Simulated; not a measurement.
**Competing steps**

Reactants: CH₇NSSi ([CH3][SiH]([NH2])[SH]) (brackets give SMILES or just the links). Saddle points were found for several chosen steps; others may exist. Gas-phase electronic energies, without zero-point energy, by CCSD(T) at an estimated basis limit (MP2 extrapolated from triple and quadruple zeta, plus CCSD(T) − MP2 in triple zeta); the program, def2-TZVPP and QZVPP, frozen cores, on PBE0-D4/def2-TZVP structures. Extrapolation: Hartree–Fock as exp(−7.88 √X), correlation as X^−2.97. No counterpoise correction.

**Question.** Rank the steps by the energy of their saddle points, lowest first, and give each saddle's height above the lowest. (Judge from chemistry; the value comes from the calculation.)
A. 1,2-elimination, to CH₅NSi ([CH3][SiH][NH]) + H₂S (breaks or loosens H–N, S–Si; forms H–S)
B. 1,2-elimination, to CH₄SSi ([CH3][SiH][S]) + NH₃, still joined by a dative N–Si bond (breaks or loosens H–S, N–Si; forms H–N)

**Answer.** By the calculation: B (0.0 kJ/mol), A (167.5 kJ/mol). Heights count from the lowest.

The lowest of these saddles lies at 119.0 kJ/mol relative to the reactant.

**Question.** Does the lowest of these saddles lead to the lowest end structure (the products still in contact)? (Judge from chemistry; the calculation decides.)

**Answer.** By the calculation: Yes. Relative to the reactant, the ends lie at 49.0 (CH₄SSi ([CH3][SiH][S]) + NH₃); 262.9 (CH₅NSi ([CH3][SiH][NH]) + H₂S) kJ/mol.

No T1 diagnostic of these runs exceeds 0.015.

For scale, one of the runs: CCSD(T)/def2-TZVPP, 244 basis functions, launched by `dft run in.yaml --threads 4 --pin off --events-out ev --progress --plain --max-ram 9574MiB`. The run took 70 s on 4 CPU threads of an Arm Neoverse V2 (shared host), with 4.6 GiB of host memory at its peak.
